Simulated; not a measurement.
Results of a calculation; reference values are marked as such.
These are the eigenvalues of the occupied orbitals of an atom or ion with whole-number occupations (hartree). Level of theory: scalar-relativistic Kohn-Sham, PBEsol, spin-polarised, spherical densities, finite nucleus; Fermi nuclear charge, rms radius of each element as measured or else 0.836 A^(1/3) + 0.57 fm (a radial shooting solver on a logarithmic mesh with Libxc functionals).

| orbital | eigenvalue |
|---|---|
| 1s down | -5938.227 |
| 1s up | -5938.227 |
| 2s up | -1172.242 |
| 2s down | -1172.240 |
| 2p up | -919.0427 |
| 2p down | -919.0415 |
| 3s up | -308.3438 |
| 3s down | -308.3435 |
| 3p up | -240.0436 |
| 3p down | -240.0433 |
| 3d up | -192.6401 |
| 3d down | -192.6393 |
| 4s up | -84.76353 |
| 4s down | -84.76254 |
| 4p up | -62.58861 |
| 4p down | -62.58768 |
| 4d up | -44.52626 |
| 4d down | -44.52515 |
| 4f up | -26.85822 |
| 4f down | -26.85721 |
| 5s up | -20.56146 |
| 5s down | -20.55913 |
| 5p up | -13.32764 |
| 5p down | -13.32571 |
| 5d up | -6.97937 |
| 5d down | -6.97743 |
| 6s up | -3.41144 |
| 6s down | -3.39698 |
| 6p up | -1.69046 |
| 6p down | -1.66039 |
| 5f up | -1.18851 |
| 5f down | -1.18073 |
| 7s up | -0.51003 |
| 7s down | -0.47014 |
| 6d up | -0.41211 |

Which element is it, and in what charge state? The configuration may be excited. Open shells, if any, are filled with parallel spins first.

Answer. Z = 105, dubnium, charge +1: Db+ in [Rn] 5f14 6d2 7s2. The list shows which subshells hold electrons but not how many an open one holds; the 1s level, -5938.2 hartree, gives Z - s = 109.0 by -(Z - s)^2/2, which with screening and relativity narrows Z to a few neighbours, and the depths of the outer levels then fix element, charge and occupations together.

Timing: the run behind this took 0.65 s of wall time on one thread (processor not recorded).
